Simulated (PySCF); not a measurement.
CH7ClGeSi, SMILES [GeH3][CH2][SiH2]Cl. Heavy atoms are numbered as in [SiH2:1]([Cl:2])[CH2:3][GeH3:4]. Hydrogens are named by the atom that carries them.

Geometry: B3LYP-D3(BJ)/def2-SVP. The structure was generated by enumeration, and PubChem lists no compound with its InChIKey, so it may never have been made. Other conformers were not sampled.

Method: PySCF with M06-2X/def2-TZVP.

ESP charges are fitted to the potential on shells at 1.4 to 2.0 van der Waals radii. Atomic charges (e), one atom of each kind:

```tsv
atom	Löwdin	meta-Löwdin	ESP fit
Si1 (SiH2)	-0.03	0.73	0.23
Cl2	0.18	-0.33	-0.17
C3 (CH2)	-0.60	-0.69	-0.36
Ge4 (GeH3)	0.42	0.47	0.25
H on Si1	-0.03	-0.10	-0.03
H on C3	0.15	0.14	0.14
H on Ge4	-0.07	-0.08	-0.05
```
